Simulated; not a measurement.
Ra XLVIII, configuration [Kr] 4d5.

All-electron calculation, scalar-relativistic Kohn-Sham, exchange-only LDA, spin-polarised, spherical densities, point nucleus; open shells are filled with parallel spins first (spin-orbit coupling, left out, can overturn this in heavy ions). Program: a radial shooting solver on a logarithmic mesh with Libxc functionals.

Energy parts (hartree):
total: -23439.2573
kinetic: 27350.3064
electron-nucleus: -55394.5146
Hartree: 4929.5183
exchange: -324.5675

Orbitals (lengths in bohr, moments of r in powers of bohr):
orbital  occ.  eigenvalue (hartree)       <r^4>      <r>
1s up       1             -3912.187   2.471e-07  0.01456
1s down     1             -3912.175   2.471e-07  0.01456
2s up       1             -787.8520  0.00003451  0.06118
2s down     1             -787.5952  0.00003451  0.06117
2p up       3             -677.0595  0.00003018  0.05639
2p down     3             -676.8360  0.00003017  0.05638
3s up       1             -256.5642    0.001174   0.1565
3s down     1             -256.3847    0.001171   0.1564
3p up       3             -225.2983    0.001337   0.1592
3p down     3             -225.1055    0.001332   0.1591
3d up       5             -197.0390    0.001003   0.1441
3d down     5             -196.7980   0.0009997   0.1440
4s up       1             -115.8823     0.01788   0.3175
4s down     1             -115.2653     0.01792   0.3176
4p up       3             -104.5031     0.02180   0.3316
4p down     3             -103.8958     0.02189   0.3318
4d up       5             -93.34852     0.02262   0.3300
4d down     0             -92.73872     0.02273   0.3303

The highest occupied level is 4d up at -2540.1 eV. The density falls to 0.001 e/bohr^3 at r = 0.91 bohr. Spin moment in Bohr magnetons: 5. Summed over all electrons, <r^2> = 2.103 bohr^2, which gives a Langevin (diamagnetic) susceptibility term of -1.67 x 10^-6 cm^3/mol. For comparison, the ionisation energy in NIST's Atomic Spectra Database is 2544 eV (theoretical). In exact Kohn-Sham theory the highest level is minus the ionisation energy, but local and semilocal functionals leave it too shallow, through self-interaction and a potential that decays too fast; potentials with the right tail come closer.

The run behind this took 0.23 s of wall time on one thread (processor not recorded).
